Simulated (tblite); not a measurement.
Species: C5H8B (doublet state).
Numbering: `[BH:1]1[CH:2]=[C:3][CH2:4][CH2:5][CH2:6]1` (hydrogens: H7 on B1; H8 on C2; H9, H10 on C4; H11, H12 on C5; H13, H14 on C6)
Bond orders are those of one Lewis drawing.

Computed with GFN2-xTB (tblite), gas phase: L-BFGS steps from a force-field or distance-geometry start until the largest atomic force falls under 0.01 eV/Å.

Step 35: E = -432.5918 eV
```
atom  x, y, z in Å  |  force x, y, z in eV/Å
B1      0.9759   -1.2419   -0.1813    0.100  -0.017   0.029
C2      1.7900    0.0403    0.1189   -0.025  -0.035   0.000
C3      1.1311    1.1792    0.1251    0.077  -0.004   0.032
C4     -0.2968    1.4623    0.0413   -0.005  -0.071  -0.023
C5     -1.1217    0.2064    0.3950    0.029  -0.073  -0.010
C6     -0.5830   -1.0350   -0.3197    0.019  -0.043  -0.052
H7      1.4772   -2.2881   -0.3823    0.011   0.177   0.011
H8      2.8678    0.0387    0.2257   -0.011  -0.076  -0.006
H9     -0.5643    2.2812    0.7127   -0.023   0.032   0.032
H10    -0.5203    1.7932   -0.9774   -0.024  -0.012  -0.058
H11    -2.1666    0.3809    0.1354   -0.071   0.034   0.005
H12    -1.0623    0.0390    1.4721    0.009   0.029   0.033
H13    -0.7825   -0.9436   -1.3946   -0.048   0.029  -0.016
H14    -1.1453   -1.9130    0.0069   -0.037   0.030   0.023
```

Step 36: E = -432.5939 eV
```
atom  x, y, z in Å  |  force x, y, z in eV/Å
B1      0.9747   -1.2383   -0.1889    0.112  -0.029   0.060
C2      1.7904    0.0381    0.1265   -0.029  -0.017  -0.007
C3      1.1322    1.1771    0.1280    0.069   0.026   0.035
C4     -0.2954    1.4613    0.0384   -0.018  -0.077  -0.021
C5     -1.1214    0.2078    0.3956    0.025  -0.086  -0.021
C6     -0.5852   -1.0351   -0.3187    0.029  -0.044  -0.038
H7      1.4841   -2.2768   -0.4020   -0.002   0.138  -0.002
H8      2.8678    0.0331    0.2390   -0.021  -0.070  -0.008
H9     -0.5674    2.2796    0.7084   -0.005   0.053   0.023
H10    -0.5183    1.7881   -0.9817   -0.012  -0.004  -0.053
H11    -2.1667    0.3814    0.1375   -0.071   0.043   0.004
H12    -1.0603    0.0458    1.4739    0.012   0.006   0.014
H13    -0.7886   -0.9522   -1.3937   -0.062   0.051  -0.008
H14    -1.1466   -1.9104    0.0155   -0.025   0.008   0.022
```

Question: Estimate the geometry and energy of step 37. (The exact step hangs on the optimiser's Hessian estimate; all steps are aligned on step 36, rigid shifts and turns removed.)

Answer: E = -432.5964 eV, largest force 0.117 eV/Å
```
atom  x, y, z in Å  |  force x, y, z in eV/Å
B1      0.9756   -1.2330   -0.2023    0.070  -0.015   0.093
C2      1.7905    0.0351    0.1428   -0.032   0.012  -0.017
C3      1.1344    1.1755    0.1341    0.032   0.028   0.033
C4     -0.2937    1.4596    0.0324   -0.018  -0.048  -0.013
C5     -1.1203    0.2087    0.3950    0.006  -0.053  -0.017
C6     -0.5873   -1.0372   -0.3166    0.010  -0.041  -0.027
H7      1.4923   -2.2584   -0.4456    0.004   0.077  -0.014
H8      2.8665    0.0249    0.2686   -0.029  -0.060  -0.013
H9     -0.5717    2.2801    0.6991    0.018   0.039  -0.011
H10    -0.5136    1.7808   -0.9908    0.005  -0.005  -0.031
H11    -2.1678    0.3836    0.1415   -0.033   0.033   0.002
H12    -1.0552    0.0567    1.4752    0.011  -0.029  -0.013
H13    -0.8043   -0.9687   -1.3908   -0.062   0.067   0.026
H14    -1.1460   -1.9081    0.0353    0.016  -0.005   0.004
```

The energy changes by -0.0024 eV. The first-order estimate −F·Δx gives -0.0037 eV and the mean of the old and new forces, exact on a quadratic surface, -0.0024 eV. The step makes an angle of 80° with the force vector and moves no atom by more than 0.048 Å.

What follows is the cost of the whole relaxation. Hardware: one thread, AMD EPYC (x86_64), shared host with 64 logical CPUs at a one-minute load of 58. Cost: 0.96 s wall.
